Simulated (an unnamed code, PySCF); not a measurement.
methanol (CH4O), singlet, geometry from GFN2-xTB, with bond 5-1 at 2.4 times its length. Base run: PySCF with CASSCF(6,4)/def2-SVP.

Input for PySCF:
```python
from pyscf import gto, scf, mcscf
import numpy

mol = gto.M(
    atom='''
C    -0.05774864    0.65750333    0.00623833
O    -0.03498085   -0.74857812   -0.00758921
H    -1.10610419    0.95010140    0.00407242
H     0.88017380   -1.04794998   -0.00613415
H     1.09322934    1.62802731    2.16166724
H     0.43044352    1.07956523   -0.87898825
''',
    basis='def2-svp',
    verbose=3,
)

mf = scf.RHF(mol)
mf.kernel()
mc = mcscf.CASSCF(mf, 4, 6)
mc.fix_spin_(ss=0.0)
mc.kernel()
occ = numpy.linalg.eigvalsh(mc.fcisolver.make_rdm1(mc.ci, mc.ncas, mc.nelecas))[::-1]
ss = mc.fcisolver.spin_square(mc.ci, mc.ncas, mc.nelecas)[0]
print('natural occupations', occ.round(4), ' <S^2>', round(ss, 4))
```

Programs used: unnamed code, PySCF; a row that names a program was run with it.

The base run was repeated with changes; each row names its change, and settings that it needs were set with it.

| change | ΔE vs base (mEh) | natural occupations | <S^2> of the state |
|---|---|---|---|
| base | 0.000 | 2.00 2.00 1.49 0.51 | 0.00 |
| start = MP2 natural orbitals | 0.000 | 2.00 2.00 1.49 0.51 | 0.00 |
| orbitals = fixed (CASCI) | 22.664 | 2.00 2.00 1.58 0.42 | 0.00 |
| code = unnamed; correction = SC-NEVPT2, all electrons | -314.9 | - | - |
| active space = 6 electrons, 6 orbitals | -52.172 | 1.98 1.98 1.49 0.51 0.02 0.02 | 0.00 |
| active space = 2 electrons, 2 orbitals | 0.303 | 1.48 0.52 | 0.00 |
| active space = 4 electrons, 4 orbitals | -16.876 | 1.98 1.49 0.51 0.02 | 0.00 |
| correction = SC-NEVPT2 | -314.7 | 2.00 2.00 1.49 0.51 | 0.00 |
| orbitals = fixed (CASCI); correction = SC-NEVPT2 | (withheld) | 2.00 2.00 1.58 0.42 | 0.00 |
| active space = 6 electrons, 8 orbitals | (withheld) | (withheld) | 0.00 |
| active space = 6 electrons, 7 orbitals | (withheld) | (withheld) | 0.00 |

Question: Some entries are withheld; supply them.

Answer: 
- orbitals = fixed (CASCI); correction = SC-NEVPT2, ΔE vs base (mEh): -307.6
- active space = 6 electrons, 8 orbitals, ΔE vs base (mEh): -65.192
- active space = 6 electrons, 8 orbitals, natural occupations: 1.98 1.97 1.49 0.51 0.03 0.01 0.00 0.00
- active space = 6 electrons, 7 orbitals, ΔE vs base (mEh): -46.933 (this run ended in a higher local minimum: it lies above the 6-orbital result, -52.172, whereas adding an active orbital cannot raise the lowest CASSCF energy)
- active space = 6 electrons, 7 orbitals, natural occupations: 1.98 1.98 1.49 0.51 0.02 0.02 0.00 (of that same higher local minimum)

Active orbitals are taken around the Fermi level unless the row says otherwise; CASSCF can end in different local minima, and two programs can end on different orbitals. State-averaged rows give the lowest state.

The unnamed code warned in this series: the state or the total is in doubt.
